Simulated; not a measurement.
Saddle point of CH9FSi2, closed shell (CH₈Si₂ ([CH3][SiH2][SiH3]) + HF → CH₅FSi ([CH3][SiH2][F]) + SiH₄; bonds formed: Si1–F7, Si2–H6; bonds broken: Si1–Si2, H6–F7), PBE0-D4/def2-TZVP structure:

Si1  (0.177, -0.811, 0.167)
Si2  (-0.555, 1.426, 1.215)
H3  (-1.268, -0.936, 0.593)
H4  (0.843, -1.849, 0.983)
C5  (0.134, -0.976, -1.683)
H6  (1.000, 0.734, 0.581)
F7  (1.922, 0.147, 0.111)
H8  (-1.656, 1.665, 0.249)
H9  (-1.074, 0.895, 2.499)
H10  (0.144, 2.720, 1.470)
H11  (-0.506, -1.818, -1.961)
H12  (-0.293, -0.075, -2.130)
H13  (1.132, -1.122, -2.093)
(Å)

Energies are electronic, without zero-point energy. Barriers and step energies count from the start structure reached by relaxing down the imaginary mode; all methods use the PBE0-D4 structures, on which another method's saddle can fall below an end. Program: an electronic-structure code. Basis: def2-TZVPP, with def2-QZVPP for the basis limit. Cores are frozen in the correlated methods. B3LYP uses VWN-RPA correlation. Extrapolation: Hartree–Fock as exp(−7.88 √X), correlation as X^−2.97.

```
      method  barrier (kJ/mol)  step energy (kJ/mol)
       SPW92              99.0                -100.2
      PBE-D4             126.6                -104.1
     BLYP-D4             139.5                -126.7
   r2SCAN-D4             134.8                -126.9
      B97M-V                 ?                -130.8
     PBE0-D4             147.7                -112.1
    B3LYP-D4             154.8                -131.9
  r2SCAN0-D4                 ?                -128.8
    BHLYP-D4             177.1                -142.9
CAM-B3LYP-D4             156.3                -139.9
     wB97X-V                 ?                -132.0
     wB97M-V             149.2                -136.0
      B2PLYP             159.7                -138.0
    PBE-QIDH             160.1                -125.6
  RPA on PBE             162.3                -136.1
          HF             228.4                -167.6
         MP2             159.9                -136.2
        CCSD             178.9                -136.6
     CCSD(T)             167.2                -131.5
```

Q: Fill in the withheld barriers. (An estimate is asked for; the value comes from the calculation.)

A: The calculation gives: wB97X-V 156.2; r2SCAN0-D4 151.4; B97M-V 149.9 kJ/mol. Each is the energy of the saddle less that of the start structure, by the same method.

For comparison, the barrier by CCSD(T) at an estimated basis limit (MP2 extrapolated from triple and quadruple zeta, plus CCSD(T) − MP2 in triple zeta) is 163.4 kJ/mol.

T1 diagnostic: at most 0.014.

Labels in which every atom is bracketed show which atoms are joined, not bond orders.

For scale, one of the runs: CCSD(T)/def2-TZVPP, 272 basis functions, launched by `dft run in.yaml --threads 8 --pin off --events-out ev --progress --plain --max-ram 19148MiB`. The run took 100 s on 8 CPU threads of an Arm Neoverse V1 (shared host), with 6.9 GiB of host memory at its peak.
